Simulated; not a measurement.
C3H10B2 (`BCB(C)C`), relaxed with RKS PBE-D4/def2-SVP from a rough embedded geometry. The force threshold is 0.03 eV/Å; the program also tests the step.

The species carries charge 0 and has multiplicity 1.

Start:

```xyz
15

B    -1.868    0.726   -0.796
C    -0.658    1.121    0.065
B     0.351   -0.114    0.184
C     0.620   -0.818    1.634
C     1.247   -0.563   -1.044
H    -2.073    1.301   -1.881
H    -2.569   -0.165   -0.533
H    -1.007    1.419    1.070
H    -0.133    2.042   -0.383
H     1.602   -0.711    1.938
H     0.300   -1.897    1.472
H    -0.103   -0.380    2.374
H     1.838    0.288   -1.451
H     1.893   -1.372   -0.792
H     0.562   -0.878   -1.858
```

Question: How much energy does the relaxation release, and in how many steps? (Best estimate.)

Answer: The calculation gave: 48.72 kJ/mol, in 18 steps, 3 of them rejected.

Question: Which bonds change most? (Best estimate.)

Answer: Computed: C4–H10 from 1.033 to 1.117 Å; B3–C4 from 1.634 to 1.575 Å; B1–H7 from 1.164 to 1.220 Å; C5–H14 from 1.065 to 1.109 Å.

Question: Give the relaxed structure. (Estimate.)

Answer: Computed: 
```xyz
15

B    -1.820    0.738   -0.601
C    -0.516    1.265    0.051
B     0.399   -0.042    0.152
C     0.345   -0.930    1.451
C     1.315   -0.454   -1.061
H    -1.987    0.795   -1.808
H    -2.677    0.190    0.072
H    -0.709    1.611    1.089
H    -0.009    2.029   -0.571
H     1.170   -0.557    2.105
H     0.572   -2.002    1.272
H    -0.588   -0.838    2.041
H     1.624    0.378   -1.724
H     2.201   -1.059   -0.778
H     0.678   -1.126   -1.689
```
